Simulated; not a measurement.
Values are calculated unless marked as measured or tabulated.
Level of theory: scalar-relativistic Kohn-Sham, LB94 model potential, spin-polarised, spherical densities, finite nucleus; open shells are filled with parallel spins first (spin-orbit coupling, left out, can overturn this in heavy ions); Fermi nuclear charge, rms radius of each element as measured or else 0.836 A^(1/3) + 0.57 fm (a radial shooting solver on a logarithmic mesh with Libxc functionals). Response by self-consistent Sternheimer equations with the Hartree and adiabatic LDA kernel, the relativistic mass of each level held fixed and spin-orbit coupling left out. For heavy and open-shell atoms this level of theory can miss by tens of per cent. Rank Os+, Tb, Cu, Si3+, Po+, P (NIST ground configurations) by static dipole polarisability, largest first.

Answer. Tb 119.4, Cu 29.20, P 27.58, Po+ 24.91, Os+ 23.67, Si3+ 6.276 bohr^3.

Run times: 6 timed runs behind this took 0.29 to 1.7 s of wall time each (median 1.1 s), on one thread (processor not recorded).
